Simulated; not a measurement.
Question: Numerical settings for the francium ion Fr+, [Rn]. Method: Dirac Kohn-Sham, PBE, spin-unpolarised, spherical densities, point nucleus; computed with a radial shooting solver on a logarithmic mesh with Libxc functionals. The defaults (mesh step 0.008 in ln r, mesh end at 40 bohr or more with all orbitals vanishing there, Anderson mixing 0.5 over 9 steps, residual threshold near 1e-9 with the energy settled to 1e-9 hartree or 1e-11 of itself, here a cap of 96 iterations) give E = -24328.605 hartree and 6p3/2 at -16.174 eV in 14 iterations. Run on one thread of a shared host, so times are rough (Arm Neoverse V1): 0.2 s of CPU time, 0.2 s wall, 14 iterations on 2648 mesh points. One setting is changed at a time: mesh step in ln r 0.005; mesh step in ln r 0.012; mesh step in ln r 0.05; mesh end (bohr) 8; mesh end (bohr) 5; residual threshold 1e-13; residual threshold 0.1; mixing 1.5; linear mixing, mixing 0.2; linear mixing, mixing 0.8; mixing history 3; iteration cap 3. Which runs fail to converge, and which converge to a wrong energy?

Answer: Not converged within the cap: iteration cap 3. Settings that end as converged yet miss the energy by more than 1 mhartree: mesh end (bohr) 5 (+0.0523 hartree).
